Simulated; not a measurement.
At-, configuration [Rn]. All-electron calculation, scalar-relativistic Kohn-Sham, LDA (Slater exchange, VWN5 correlation), spin-polarised, spherical densities, finite nucleus; Fermi nuclear charge, rms radius 5.5391 fm; hard spherical wall at 10 bohr. Program: a radial shooting solver on a logarithmic mesh with Libxc functionals.

Normalised radial functions P(r) = r R(r), r in bohr:

r	6s	6p	7s
0.001095	0.0446	0.0012	0.0117
0.001495	0.0546	0.0020	0.0143
0.002043	0.0659	0.0033	0.0173
0.002769	0.0772	0.0054	0.0202
0.003782	0.0879	0.0088	0.0230
0.005126	0.0949	0.0141	0.0249
0.007003	0.0948	0.0225	0.0248
0.009567	0.0819	0.0349	0.0215
0.01297	0.0515	0.0516	0.0135
0.01771	-0.0008	0.0725	-0.0002
0.0242	-0.0686	0.0926	-0.0180
0.0328	-0.1284	0.1012	-0.0337
0.04481	-0.1433	0.0823	-0.0375
0.06121	-0.0701	0.0211	-0.0183
0.08296	0.0779	-0.0695	0.0205
0.1133	0.2014	-0.1380	0.0528
0.1536	0.1390	-0.0995	0.0363
0.2098	-0.1231	0.0623	-0.0325
0.2867	-0.2924	0.1976	-0.0765
0.3885	-0.0752	0.1112	-0.0186
0.5308	0.3418	-0.1642	0.0903
0.7251	0.3810	-0.3117	0.0959
0.9827	-0.1129	-0.1098	-0.0392
1.343	-0.6830	0.3078	-0.1780
1.834	-0.8282	0.6109	-0.1610
2.486	-0.5875	0.6432	0.0138
3.396	-0.2684	0.4842	0.2549
4.602	-0.0820	0.2863	0.4442
6.288	-0.0146	0.1290	0.4871
8.59	-0.0013	0.0339	0.2427

6s: eigenvalue -12.291 eV, 5 radial nodes at r = 0.0176, 0.0715, 0.184, 0.411, 0.930 bohr, <r> = 1.97 bohr, 90 % of the charge inside 2.87 bohr. 6p: eigenvalue -0.062 eV, 4 radial nodes at r = 0.0661, 0.189, 0.445, 1.07 bohr, <r> = 2.85 bohr, 90 % of the charge inside 4.43 bohr. 7s (empty): eigenvalue 4.065 eV, 6 radial nodes at r = 0.0176, 0.0715, 0.184, 0.409, 0.914, 2.44 bohr, <r> = 5.79 bohr, 90 % of the charge inside 7.81 bohr.

Time and hardware: the run behind this took 0.4 s on one thread (processor not recorded).
